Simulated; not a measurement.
The numbers below are computed, except where a source is named.
The nuclear charge of neutral californium is varied continuously with 98 electrons held in [Rn] 5f10 7s2. Level of theory: Dirac Kohn-Sham, PBE, spin-unpolarised, spherical densities, finite nucleus; open shells fill j = l - 1/2 first; Fermi nuclear charge, rms radius 5.84 fm (estimated from 0.836 A^(1/3) + 0.57 fm) (a radial shooting solver on a logarithmic mesh with Libxc functionals). By the Hellmann-Feynman theorem dE/dZ = E(electron-nucleus)/Z, the electronic potential at the nucleus (averaged over a nucleus of fixed radius).

\begin{tabular}{lrrrrr}
Z & E (hartree) & E(electron-nucleus)/Z (hartree) & HOMO & e(HOMO) (eV) & <r> HOMO (bohr) \\ \hline
97.8 & -32898.9523 & -881.799 & 5f7/2 & -0.985 & 1.276 \\
97.9 & -32987.2171 & -883.497 & 5f7/2 & -2.009 & 1.258 \\
98 & -33075.6518 & -885.196 & 5f7/2 & -3.082 & 1.241 \\
98.1 & -33164.2565 & -886.898 & 5f7/2 & -4.197 & 1.226 \\
98.2 & -33253.0314 & -888.602 & 7s1/2 & -5.217 & 3.798 \\
98.3 & -33341.9769 & -890.308 & 7s1/2 & -5.867 & 3.730 \\
98.4 & -33431.0930 & -892.016 & 7s1/2 & -6.536 & 3.666 \\
98.5 & -33520.3801 & -893.727 & 7s1/2 & -7.222 & 3.606 \\
98.6 & -33609.8384 & -895.440 & 7s1/2 & -7.925 & 3.549 \\
98.7 & -33699.4681 & -897.156 & 7s1/2 & -8.643 & 3.496 \\
98.8 & -33789.2696 & -898.874 & 7s1/2 & -9.378 & 3.445 \\
98.9 & -33879.2430 & -900.595 & 7s1/2 & -10.128 & 3.397 \\
99 & -33969.3887 & -902.319 & 7s1/2 & -10.892 & 3.351 \\
\end{tabular}

The central difference of E at Z = 98 is -885.197 hartree, to compare with the third column; the second derivative is -17 hartree.

Timing: 13 timed runs behind this took 0.15 to 0.2 s of wall time each (median 0.16 s), on one thread (processor not recorded).
